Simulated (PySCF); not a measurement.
## `CO/C=C/C(C)C`, C6H12O

Geometry:
| atom | x (Å) | y (Å) | z (Å) |
| --- | --- | --- | --- |
| C1 | 2.744 | -0.155 | -0.458 |
| O2 | 1.969 | 0.905 | -0.938 |
| C3 | 0.643 | 0.852 | -0.723 |
| C4 | -0.060 | -0.101 | -0.095 |
| C5 | -1.551 | -0.041 | 0.080 |
| C6 | -1.931 | 0.004 | 1.561 |
| C7 | -2.236 | -1.213 | -0.625 |
| H8 | 3.787 | 0.060 | -0.723 |
| H9 | 2.443 | -1.115 | -0.914 |
| H10 | 2.661 | -0.252 | 0.640 |
| H11 | 0.152 | 1.734 | -1.146 |
| H12 | 0.443 | -0.979 | 0.324 |
| H13 | -1.908 | 0.893 | -0.390 |
| H14 | -3.023 | 0.065 | 1.692 |
| H15 | -1.584 | -0.904 | 2.082 |
| H16 | -1.474 | 0.871 | 2.062 |
| H17 | -1.902 | -2.174 | -0.201 |
| H18 | -3.331 | -1.163 | -0.513 |
| H19 | -1.999 | -1.223 | -1.699 |

Theory: TDDFT CAM-B3LYP/aug-cc-pVDZ excited states, vertical, gas phase in PySCF. Geometry: PBE0-D3(BJ)/def2-SVP.

Q: How strongly do the lowest singlets absorb one photon, and two photons of half the energy?

A: δ for parallel linear polarisation; σ at the peak of a Lorentzian of half width 0.1 eV, single beam; Ω is circular over linear.
```tsv
state	E (eV)	f	photon λ (nm)	δ (au)	σ (GM)	Ω	main
S1	5.68	0.038	436	20.3	0.24	1.50	HOMO→LUMO 0.85
S2	5.90	0.000	420	71.1	0.91	1.50	HOMO→LUMO+2 0.55, HOMO→LUMO+1 0.31
S3	6.30	0.002	393	89	1.30	1.50	HOMO→LUMO+1 0.55, HOMO→LUMO+2 0.21
S4	6.40	0.002	387	848	12.74	0.19	HOMO→LUMO+3 0.84, HOMO→LUMO+6 0.10
S5	6.64	0.284	373	63.7	1.03	0.36	HOMO→LUMO+8 0.60, HOMO→LUMO+12 0.30
S6	6.72	0.006	369	29.5	0.49	1.50	HOMO→LUMO+5 0.48, HOMO→LUMO+7 0.12
```

Among these, the strongest one-photon state is S5, the strongest two-photon state S4, with a dipole change of 1.6 D (relaxed, norm of the difference vector).

The PySCF run behind this (19 atoms in its input) took 91 s (wall time) on one thread of Arm Neoverse V2. The host was shared with other jobs.
